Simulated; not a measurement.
Input (PBE0/def2-TZVP):

Input:
```yaml
crystal:
  periodic: [false, false, false]
  atoms:
    - {symbol: C, position_ang: [1.58093010, 0.04953942, -0.02995235]}
    - {symbol: C, position_ang: [0.13464178, 0.21458987, 0.11555594]}
    - {symbol: C, position_ang: [-1.00848071, 0.68539638, 0.42164528]}
    - {symbol: C, position_ang: [-1.20181285, -0.59983899, -0.29285054]}
    - {symbol: H, position_ang: [1.92310216, -0.86717315, 0.45622775]}
    - {symbol: H, position_ang: [1.86685404, -0.00290909, -1.08319088]}
    - {symbol: H, position_ang: [2.09874659, 0.89600882, 0.42635425]}
    - {symbol: H, position_ang: [-1.43097948, -1.51079291, 0.25645335]}
    - {symbol: H, position_ang: [-1.48939321, -0.61325378, -1.34223451]}
basis:
  gaussian:
    orbitals: def2-TZVP
hamiltonian:
  xc: {name: PBE0}
magnetization: {spin_polarized: true, initial_magnetization: 1}
```

End of the output:

```
integrals: 0.05 GiB planned
940 factors; their error is unknown
mean field: 0.73 GiB planned
mean field evaluation 1: about -4214.6275 eV, gradient 3.7e1 eV
mean field evaluation 2: about -4214.3113 eV, gradient 3.7e1 eV
mean field evaluation 4: about -4221.1273 eV, gradient 3.2e0 eV
mean field evaluation 8: about -4221.1776 eV, gradient 9.6e-2 eV
mean field evaluation 16: about -4221.1735 eV, gradient 3.5e-4 eV
mean field -4221.17347482 eV, -155.1252639854 hartree, gradient 3.6e-5 eV, S^2 0.759693; 0 other end points of the search recorded, 0 dependent functions left out
reference -4221.17350346 eV, -155.1252650380 hartree; 15, 14 occupied and 139, 140 virtual orbitals, 940 factors
Total energy: -4221.17350346 eV, -155.1252650380 hartree
```

It need not be the lowest isomer of its formula.
